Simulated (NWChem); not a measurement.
# C2H10BP; SMILES of its parts CBC.P

```xyz
14

B      0.4232    -0.5635     0.0000
H      1.6485    -0.4117     0.0000
C     -0.1508    -1.1947     1.3751
H      0.1769    -2.2477     1.4266
H      0.2193    -0.7120     2.2955
H     -1.2538    -1.2121     1.4255
C     -0.1508    -1.1947    -1.3751
H      0.1769    -2.2477    -1.4266
H     -1.2538    -1.2121    -1.4255
H      0.2193    -0.7120    -2.2955
P     -0.0475     1.3672     0.0000
H      0.4304     2.1450    -1.0840
H     -1.4062     1.7844     0.0000
H      0.4304     2.1450     1.0840
```
Atoms are numbered in this order, from 1.

Program: NWChem. Pople sets run with spherical d functions. All runs use the structure optimised with PBE0/def2-SVP. No frequency run checked for a minimum. Vzz is the largest principal value of the second derivative of the potential at the nucleus (NWChem prints the opposite sign); η is the asymmetry. Non-relativistic.

```
level           Vzz B1 (a.u.)        η B1
--------------  -------------  ----------
PBE0/6-31G*             0.242        0.11
PBE0/def2-TZVP     (withheld)  (withheld)
B3LYP/6-31G*            0.249        0.12
```

**Question.** What belongs in the gaps?

**Answer.** 
- PBE0/def2-TZVP, Vzz B1 (a.u.): 0.255
- PBE0/def2-TZVP, η B1: 0.17
